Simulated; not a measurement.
Results of a calculation; reference values are marked as such.
How relativity changes the ionisation of the californium ion Cf+ ([Rn] 5f10 7s1) to Cf2+ ([Rn] 5f10). Spin-unpolarised spherical Kohn-Sham, PBE, point nucleus unless stated (finite: rms radius 5.8435 fm), a radial shooting solver on a logarithmic mesh with Libxc functionals. A level marked "c x" has the speed of light scaled by that factor and shares open shells by 2j + 1; other Dirac levels either fill j = l - 1/2 first or share by 2j + 1.

| level | E(Cf+) (hartree) | E(Cf2+) (hartree) | IE (eV) | HOMO | <r> HOMO (bohr) |
|---|---|---|---|---|---|
| non-rel. | -29821.8421 | -29821.4662 | 10.228 | 7s | 4.234 |
| scalar-rel. | -32945.5045 | -32945.0514 | 12.329 | 7s | 3.580 |
| scalar-rel., finite nucleus | -32912.7102 | -32912.2580 | 12.304 | 7s | 3.586 |
| Dirac, 2j+1 shares | -33108.9275 | -33108.4739 | 12.343 | 7s1/2 | 3.582 |
| Dirac, low j first | -33109.0291 | -33108.5761 | 12.327 | 7s1/2 | 3.586 |
| Dirac, 2j+1 shares, finite nucleus | -33075.3078 | -33074.8551 | 12.318 | 7s1/2 | 3.588 |
| Dirac, c x 1.5 | -31035.4876 | -31035.0867 | 10.907 | 7s1/2 | 3.989 |
| Dirac, c x 2 | -30469.5000 | -30469.1113 | 10.577 | 7s1/2 | 4.103 |
| Dirac, c x 3 | -30099.8252 | -30099.4440 | 10.375 | 7s1/2 | 4.177 |

NIST Atomic Spectra Database: 12.0 eV (semi-empirical). The relativistic part of the total energy of Cf+ is -3253 hartree (Dirac, 2j+1 shares, finite nucleus), 11 % of the non-relativistic value. Spin polarisation and multiplet splitting of open shells are left out at every level.

Beside tabulated values, note that relativity, absent from the non-relativistic runs, is large for the heavy elements, and spin-unpolarised runs miss the spin-polarisation part of the exchange energy of open shells, and scalar-relativistic runs lack spin-orbit coupling.

Cost: 18 timed runs behind this took 0.15 to 0.26 s of wall time each (median 0.23 s), on one thread of Arm Neoverse V1. The hosts were shared with other jobs, which can slow a run.
